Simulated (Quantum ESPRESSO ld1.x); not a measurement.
Values are calculated unless marked as measured or tabulated.
U42+, configuration [Kr] 4d10 5s2 5p2 (not the ground configuration). Level of theory: scalar-relativistic Kohn-Sham, LDA (Slater exchange, Perdew-Wang correlation), spin-polarised, spherical densities, point nucleus; open shells are filled with parallel spins first (ld1.x of Quantum ESPRESSO 7.5).

Radial electron density D(r) = 4 pi r^2 rho(r):

r (bohr),D(r) (e/bohr),spin D(r)
0.001176,27.44,-0.000123
0.001519,37.58,0.0000102
0.001962,50.50,0.000421
0.002534,66.23,0.00148
0.003274,84.17,0.00401
0.004263,103.4,0.00994
0.005507,119.8,0.0224
0.007113,130.6,0.0479
0.009189,132.8,0.0969
0.01187,126.6,0.184
0.01533,118.3,0.319
0.01981,119.5,0.491
0.02558,138.5,0.633
0.03305,167.7,0.613
0.04269,182.0,0.340
0.05514,165.7,0.0156
0.07123,145.0,0.195
0.09202,156.2,0.960
0.1189,169.4,1.07
0.1535,127.8,0.107
0.1983,78.13,0.706
0.2583,82.33,2.24
0.3336,75.87,0.422
0.4309,39.38,1.35
0.5567,18.08,5.37
0.7191,6.612,3.46
0.9289,0.9021,0.575
1.2,0.03032,0.0219
1.55,0.0001785,0.000144

D(r) has 4 maxima, at r = 0.00855, 0.0423, 0.114, 0.284 bohr, and minima at 0.0171, 0.0747, 0.217 bohr, inside which lie 1.83, 10.90, 28.99 electrons.

Timing: the calculation behind this took 0.86 s (wall time) on one thread (processor not recorded).
